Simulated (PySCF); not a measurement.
C3H11BSi, SMILES B(C)(C[SiH3])C. Atoms are numbered in the order given.

```xyz
16

Si     1.7985    -0.3044    -0.1170
C      0.2927    -0.1273     1.0102
B     -0.9634     0.1522     0.1206
C     -1.4145     1.6362    -0.1482
C     -1.7528    -1.0338    -0.5496
H      3.0374    -0.5310     0.6899
H      1.9949     0.9311    -0.9373
H      1.6281    -1.4603    -1.0508
H      0.2294    -1.0756     1.5701
H      0.5326     0.6965     1.7034
H     -1.9582     1.7792    -1.0947
H     -2.1316     1.8829     0.6596
H     -0.6030     2.3765    -0.0746
H     -2.8398    -0.8520    -0.5693
H     -1.4456    -1.0676    -1.6130
H     -1.5578    -2.0289    -0.1231
```

The structure is a stationary point at PBE0-D3(BJ)/def2-SVP. This is a generated structure with no PubChem entry under its InChIKey; it may be hypothetical. The values are those of a single conformer.

Level of theory: M06-2X/def2-TZVP (PySCF).

ESP charges are fitted to the potential on shells at 1.4 to 2.0 van der Waals radii. Atomic charges (e):

```tsv
atom	Löwdin	meta-Löwdin	ESP fit
Si1	0.29	0.52	0.36
C2	-0.32	-0.55	-0.76
B3	-0.59	0.26	0.87
C4	-0.26	-0.45	-0.84
C5	-0.26	-0.45	-0.91
H6	-0.04	-0.10	-0.08
H7	-0.03	-0.10	-0.09
H8	-0.03	-0.10	-0.09
H9	0.17	0.13	0.19
H10	0.17	0.13	0.19
H11	0.14	0.11	0.19
H12	0.16	0.13	0.17
H13	0.14	0.11	0.19
H14	0.15	0.12	0.20
H15	0.16	0.13	0.20
H16	0.14	0.11	0.20
```

Computed Mayer and Wiberg (Löwdin basis) orders of the bonds:
```csv
bond,Mayer,Wiberg
Si1–C2,0.94,1.11
C2–B3,1.01,1.30
B3–C4,1.01,1.30
B3–C5,1.03,1.30
Si1–H6,0.97,0.95
Si1–H7,0.96,0.94
Si1–H8,0.97,0.95
C2–H9,0.93,0.80
C2–H10,0.93,0.80
C4–H11,0.96,0.87
C4–H12,0.93,0.83
C4–H13,0.96,0.87
C5–H14,0.95,0.86
C5–H15,0.92,0.84
C5–H16,0.97,0.87
```
